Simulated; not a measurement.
The numbers below are computed, except where a source is named.
Db IV, configuration [Rn] 5f14 6d(up 2, down 0). Code: a radial shooting solver on a logarithmic mesh with Libxc functionals. Model: scalar-relativistic Kohn-Sham, SCAN, spin-polarised, spherical densities, finite nucleus; meta-GGA in the generalised Kohn-Sham scheme; Fermi nuclear charge, rms radius 5.96 fm (estimated from 0.836 A^(1/3) + 0.57 fm).

Unscreened Slater integrals over Kohn-Sham orbitals (cm^-1). They are taken over the spin-up orbitals.

| integral | value |
|---|---|
| F0(6d,6d) | 97215 |
| F2(6d,6d) | 52522 |
| F4(6d,6d) | 35217 |
| F0(6d,5f) | 120480 |
| F2(6d,5f) | 36238 |
| F4(6d,5f) | 18288 |
| G1(6d,5f) | 15787 |
| G3(6d,5f) | 12864 |
| G5(6d,5f) | 9991.7 |
| F0(6d,6p) | 111840 |
| F2(6d,6p) | 54504 |
| G1(6d,6p) | 60528 |
| G3(6d,6p) | 38073 |
| F0(6d,6s) | 117460 |
| G2(6d,6s) | 28090 |
| F0(5f,5f) | 222040 |
| F2(5f,5f) | 111160 |
| F4(5f,5f) | 73152 |
| F6(5f,5f) | 53961 |
| F0(5f,6p) | 162610 |
| F2(5f,6p) | 67416 |
| G2(5f,6p) | 38302 |
| G4(5f,6p) | 29104 |
| F0(5f,6s) | 192320 |
| G3(5f,6s) | 55100 |
| F0(6p,6p) | 140000 |
| F2(6p,6p) | 76949 |
| F0(6p,6s) | 154230 |
| G1(6p,6s) | 92716 |
| F0(6s,6s) | 176560 |

Derived for the open shells (J is the average intra-shell exchange parameter used in DFT+U). 6d: Racah B = F2/49 - 5 F4/441 = 672.6 cm^-1, C = 35 F4/441 = 2795 cm^-1, C/B = 4.16, F4/F2 = 0.671, J = (F2 + F4)/14 = 6267 cm^-1.

Timing: the run behind this took 0.41 s of wall time on one thread (processor not recorded).
